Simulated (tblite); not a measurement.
Input of a run (GFN2-xTB geometry optimisation, gas phase (tblite 0.8.0)), started from a force field or distance geometry:
```
{"job": {"kind": "relax", "xc": "GFN2-xTB", "basis": "xTB"}, "charge": 0, "multiplicity": 1}
C     -0.341200     1.961000     0.690300
N     -0.029200     0.763800     1.008900
C     -0.387100    -0.223300     0.031600
O      0.455300    -0.180400    -1.022200
C      1.774500    -0.425300    -0.851900
Si     2.673000     0.742200     0.285800
C     -1.788700     0.197100    -0.477100
Si    -2.407600    -1.549900    -0.372600
C     -0.839900    -1.503600     0.627200
H     -0.853600     2.214500    -0.224700
H     -0.091900     2.733300     1.406200
H      2.228000    -0.209400    -1.870800
H      2.057400    -1.469600    -0.648700
H      2.263800     0.657900     1.677400
H      2.526600     2.144000    -0.220300
H      4.138700     0.482100     0.223300
H     -1.742800     0.605400    -1.490500
H     -2.308900     0.862200     0.240600
H     -3.619300    -1.747600     0.423400
H     -2.318600    -2.261000    -1.637300
H     -0.267100    -2.400300     0.507000
H     -1.131700    -1.373700     1.693600
```

Output (eV, eV/Å):
```
step      E/eV     max force
  0    -753.20106    2.918
  1    -753.59619    1.868
  2    -753.70930    1.385
  3    -753.78558    0.598
  4    -753.86662    0.781
  5    -753.92011    0.675
  6    -753.96090    0.452
  7    -753.98952    0.386
  8    -754.01835    0.462
  9    -754.04982    0.514
 10    -754.08188    0.373
 11    -754.10648    0.309
 12    -754.12594    0.323
 13    -754.14250    0.296
 14    -754.15440    0.244
 15    -754.16339    0.205
 16    -754.17249    0.217
 17    -754.18270    0.226
 18    -754.19232    0.187
 19    -754.19945    0.200
 20    -754.20487    0.168
 21    -754.20975    0.174
 22    -754.21402    0.135
 23    -754.21712    0.118
 24    -754.21917    0.110
 25    -754.22092    0.108
 26    -754.22259    0.105
 27    -754.22386    0.064
 28    -754.22476    0.080
 29    -754.22556    0.075
 30    -754.22645    0.085
 31    -754.22741    0.080
 32    -754.22827    0.069
 33    -754.22898    0.073
 34    -754.22964    0.062
 35    -754.23027    0.062
 36    -754.23083    0.052
 37    -754.23130    0.062
 38    -754.23178    0.059
 39    -754.23233    0.056
 40    -754.23290    0.059
 41    -754.23341    0.051
 42    -754.23385    0.050
 43    -754.23424    0.040
 44    -754.23455    0.039
 45    -754.23478    0.036
 46    -754.23497    0.033
 47    -754.23518    0.035
 48    -754.23545    0.041
 49    -754.23580    0.053
 50    -754.23621    0.055
 51    -754.23672    0.054
 52    -754.23740    0.076
 53    -754.23828    0.091
 54    -754.23934    0.073
 55    -754.24062    0.106
 56    -754.24234    0.134
 57    -754.24488    0.147
 58    -754.24836    0.197
 59    -754.25201    0.156
 60    -754.25161    0.570
 61    -754.25508    0.339
 62    -754.25892    0.146
 63    -754.26102    0.141
 64    -754.26636    0.234
 65    -754.27127    0.202
 66    -754.28339    0.195
 67    -754.28935    0.181
 68    -754.28496    0.849
 69    -754.30046    0.152
 70    -754.30483    0.134
 71    -754.31419    0.319
 72    -754.31831    0.182
 73    -754.32722    0.144
 74    -754.33347    0.195
 75    -754.33764    0.289
 76    -754.34129    0.307
 77    -754.34645    0.278
 78    -754.35028    0.170
 79    -754.35179    0.251
 80    -754.35560    0.203
 81    -754.35810    0.208
 82    -754.36186    0.112
 83    -754.36428    0.123
 84    -754.36612    0.104
 85    -754.36758    0.062
 86    -754.36853    0.062
 87    -754.36964    0.078
 88    -754.37076    0.086
 89    -754.37189    0.087
 90    -754.37292    0.088
 91    -754.37394    0.085
 92    -754.37510    0.084
 93    -754.37644    0.083
 94    -754.37778    0.075
 95    -754.37874    0.059
 96    -754.37934    0.061
 97    -754.37983    0.047
 98    -754.38059    0.056
 99    -754.38139    0.055
100    -754.38218    0.058
101    -754.38273    0.063
102    -754.38324    0.067
103    -754.38384    0.070
104    -754.38457    0.060
105    -754.38519    0.046
106    -754.38559    0.046
107    -754.38591    0.053
108    -754.38630    0.053
109    -754.38680    0.057
110    -754.38736    0.056
111    -754.38787    0.047
112    -754.38832    0.043
113    -754.38870    0.044
114    -754.38904    0.067
115    -754.38926    0.070
116    -754.38955    0.067
117    -754.38994    0.048
118    -754.39044    0.047
119    -754.39092    0.047
120    -754.39129    0.036
121    -754.39162    0.034
122    -754.39201    0.066
123    -754.39239    0.041
124    -754.39272    0.043
125    -754.39294    0.037
126    -754.39320    0.036
127    -754.39355    0.039
128    -754.39398    0.036
129    -754.39436    0.042
130    -754.39470    0.043
131    -754.39505    0.045
132    -754.39546    0.047
133    -754.39602    0.057
134    -754.39682    0.070
135    -754.39750    0.077
136    -754.39817    0.060
137    -754.39872    0.046
138    -754.39923    0.046
139    -754.39984    0.084
140    -754.40053    0.061
141    -754.40134    0.100
142    -754.40204    0.068
143    -754.40273    0.045
144    -754.40319    0.048
145    -754.40407    0.063
146    -754.40487    0.068
147    -754.40583    0.069
148    -754.40683    0.076
149    -754.40771    0.058
150    -754.40845    0.054
151    -754.40896    0.051
152    -754.40943    0.051
153    -754.40976    0.048
154    -754.41021    0.046
155    -754.41057    0.055
156    -754.41099    0.058
157    -754.41146    0.070
158    -754.41197    0.121
159    -754.41207    0.065
160    -754.41254    0.046
161    -754.41270    0.086
162    -754.41295    0.038
163    -754.41328    0.052
164    -754.41358    0.064
165    -754.41393    0.044
166    -754.41424    0.042
167    -754.41456    0.041
168    -754.41490    0.044
169    -754.41517    0.042
170    -754.41533    0.034
171    -754.41552    0.029
172    -754.41574    0.031
173    -754.41596    0.039
174    -754.41621    0.035
175    -754.41644    0.031
176    -754.41663    0.036
177    -754.41683    0.036
178    -754.41708    0.035
179    -754.41745    0.033
180    -754.41779    0.051
181    -754.41812    0.049
182    -754.41844    0.034
183    -754.41877    0.032
184    -754.41896    0.028
185    -754.41926    0.030
186    -754.41950    0.027
187    -754.41968    0.023
188    -754.41984    0.024
189    -754.41998    0.033
190    -754.42015    0.025
191    -754.42029    0.023
192    -754.42040    0.022
193    -754.42052    0.021
194    -754.42068    0.024
195    -754.42082    0.025
196    -754.42095    0.025
197    -754.42108    0.025
198    -754.42124    0.028
199    -754.42144    0.031
200    -754.42168    0.039
201    -754.42195    0.036
202    -754.42220    0.038
203    -754.42246    0.035
204    -754.42271    0.037
205    -754.42300    0.033
206    -754.42328    0.036
207    -754.42364    0.037
208    -754.42401    0.048
209    -754.42432    0.037
210    -754.42455    0.038
211    -754.42483    0.051
212    -754.42512    0.039
213    -754.42539    0.038
214    -754.42571    0.039
215    -754.42607    0.037
216    -754.42644    0.050
217    -754.42671    0.045
218    -754.42712    0.048
219    -754.42753    0.045
220    -754.42791    0.050
221    -754.42831    0.053
222    -754.42880    0.047
223    -754.42943    0.066
224    -754.43024    0.074
225    -754.43134    0.081
226    -754.43292    0.084
227    -754.43477    0.090
228    -754.43575    0.117
229    -754.43733    0.083
230    -754.43847    0.068
231    -754.43965    0.092
232    -754.44081    0.099
233    -754.44226    0.068
234    -754.44330    0.056
235    -754.44391    0.053
236    -754.44425    0.044
237    -754.44463    0.066
238    -754.44498    0.049
239    -754.44547    0.045
240    -754.44573    0.037
241    -754.44602    0.030
242    -754.44614    0.019
243    -754.44621    0.021
244    -754.44628    0.020
245    -754.44639    0.016
246    -754.44645    0.016
247    -754.44653    0.015
248    -754.44660    0.019
249    -754.44667    0.022
250    -754.44673    0.019
251    -754.44679    0.013
252    -754.44683    0.016
253    -754.44687    0.013
254    -754.44690    0.011
255    -754.44692    0.011
256    -754.44694    0.008
```

Problem. Summarise the run.

Solution. The energy falls by 28.7 kcal/mol over 256 L-BFGS steps, the largest force on an atom goes from 2.92 to 0.008 eV/Å, and the atoms move by 0.771 Å rms after alignment. The bond that changes most is C3–C9 (sp3 carbon bound to oxygen to sp3 carbon bound to silicon), which lengthens by 0.082 Å. Bonds longer at the end by more than 0.005 Å: 10 of 22; shorter: 8. Among the angles that change most is Si8–C9–H22, from 107.3° to 119.5°. Among the dihedrals that turn most is C1–N2–C3–O4, from 75° to 164°. The energy rose by more than 1e-5 eV at steps 60 and 68. The first step brought 32 % of the lowering.

Problem. What are the final bond lengths?

Solution. C1=N2 1.250 Å, N2–C3 1.427 Å, C3–O4 1.393 Å, O4–C5 1.423 Å, C5–Si6 1.911 Å, C3–C7 1.550 Å, C7–Si8 1.906 Å, Si8–C9 1.906 Å, C3–C9 1.565 Å, C1–H10 1.092 Å, C1–H11 1.081 Å, C5–H12 1.090 Å, C5–H13 1.098 Å, Si6–H14 1.465 Å, Si6–H15 1.457 Å, Si6–H16 1.484 Å, C7–H17 1.087 Å, C7–H18 1.088 Å, Si8–H19 1.465 Å, Si8–H20 1.459 Å, C9–H21 1.088 Å, C9–H22 1.088 Å. Numbering counts from 1 in the input's order; the species is `C=NC1(OC[SiH3])C[SiH2]C1`.

Its GFN2-xTB frequencies are all real (lowest 29 cm⁻¹). One conformer, not necessarily the lowest.

The numbers are calculated, not measured.

Wall-clock times with 22 atoms in the input: GFN2-xTB harmonic vibrations run, 2 s; GFN2-xTB geometry optimisation, 4.7 s. They ran on one thread of Arm Neoverse N1. This isn't a like-for-like benchmark. The hosts were shared with other jobs, which can slow a run.
